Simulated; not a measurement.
A set of 12 reactions (ligand exchange), with CCSD(T)/CBS values in kJ/mol:

```
                                                           reaction      ΔE
  `[CH3][In]([F])[F]` + `O[SiH3]` → `[CH3][In]([F])[O][SiH3]` + H–F     7.7
 `[SiH3][O][Al]([Cl])[Br]` + H₂S → `[SH][Al]([Cl])[Br]` + `O[SiH3]`    44.4
                        `[SH][Sn][Cl]` + H₂S → `[SH][Sn][SH]` + HCl    31.4
        `O[SiH2][SiH2]F` + `O[SiH3]` → `O[SiH2][SiH2]O[SiH3]` + H–F    19.6
      `C[NH][GeH]([OH])[Cl]` + CH₃OH → `C[NH][GeH]([Cl])[O]C` + H₂O    -3.7
       `[F][SnH2][Br]` + `OC(F)(F)F` → `[F][SnH2][O]C(F)(F)F` + HBr    64.1
  `C[Si](C)(C)C[Si](C)(F)F` + H–F → `C[Si](C)(C)F` + `C[Si](C)(F)F`  -138.7
                             `CSB(C)C` + CH₃NH₂ → `CNB(C)C` + CH₃SH   -41.1
`BB[SiH2]F` + `[SiH3]N[SiH2]Cl` → `BN([SiH3])[SiH2]Cl` + `B[SiH2]F`  -106.0
                        `[I][GeH2][I]` + HCl → `[Cl][GeH2][I]` + HI    15.8
                        `BCBN` + `OCO[SiH3]` → `BOCO[SiH3]` + `CBN`  -131.7
                  `F[Si]1([GeH3])CS1` + H–F → `F[Si]1(F)CS1` + GeH₄  -108.2
```

Isolated molecules relaxed with PBE0-D4/def2-TZVP; ΔE leaves out vibrations. CCSD(T)/CBS adds triple-zeta CCSD(T) − MP2 to the extrapolated MP2 energy (def2 sets, frozen cores). This one scheme is used for every species. Functionals use def2-TZVPP. B3LYP here is the variant with VWN-RPA as its local correlation; programs differ in this. def2 core potentials past Kr. For Br, Ge, I, In, Sn outer-core shells are correlated without core-valence functions, which leaves a few kJ/mol of doubt a bond. Scalar relativity is left out up to krypton. One conformer a species, not always the lowest.

Q: Give the mean, mean absolute and largest difference (level minus CCSD(T)/CBS, kJ/mol) for: PBE-D4, PBE0-D4, ωB97M-V, B2PLYP, PBE, r2SCAN, PBE0, B3LYP, HF/def2-TZVPP, MP2/def2-TZVPP, CCSD(T)/def2-TZVPP, MP2/def2-QZVPP, SCS-MP2/def2-QZVPP, HF/CBS(def2). (Estimate.)

A: Computed: 
```tsv
level	mean	mean absolute	largest
PBE-D4	4.7	7.7	20.3
PBE0-D4	3.9	5.9	13.9
ωB97M-V	0.4	4.4	12.2
B2PLYP	-0.4	6.8	-18.1
PBE	5.0	9.5	24.1
r2SCAN	2.1	7.4	17.7
PBE0	4.0	7.7	17.2
B3LYP	1.0	10.8	-27.7
HF/def2-TZVPP	-1.9	15.5	-40.0
MP2/def2-TZVPP	-1.3	2.1	-9.4
CCSD(T)/def2-TZVPP	-1.6	2.5	-5.9
MP2/def2-QZVPP	-0.5	2.1	-7.8
SCS-MP2/def2-QZVPP	-1.4	3.5	-9.3
HF/CBS(def2)	-2.2	16.2	-42.0
```

The largest T1 diagnostic in the set is 0.016, for `[SH][Sn][SH]` (customary mark 0.02).

CCSD(T)/CBS is a level of theory with its own doubt, and the functionals carry their triple-zeta basis error, so these figures describe this set and don't rank the functionals.

Wall times of runs on species here (2 to 23 atoms): PBE-D4/def2-TZVPP single point (41 runs), 0.2 to 9.6 s each on 2 to 6 threads, plus one NVIDIA H100 GPU for 2 of the runs; CCSD(T)/def2-QZVPP single point (13 runs), 0.75 to 87 s each on 2 to 4 threads, plus one NVIDIA H100 GPU for 4 of the runs; MP2/def2-QZVPP single point (28 runs), 4.3 to 55 s each on 2 to 6 threads, plus one NVIDIA H100 GPU for 5 of the runs; PBE0-D4/def2-TZVP vibrational analysis (34 runs), 0.8 s to 5.2 min each on 2 to 4 threads, plus one NVIDIA H100 GPU for one of the runs. They ran on various AMD EPYC, Arm Neoverse and Intel Xeon processors (where recorded). Some hosts and some GPUs were shared, so the times are rough. The program was a development build.
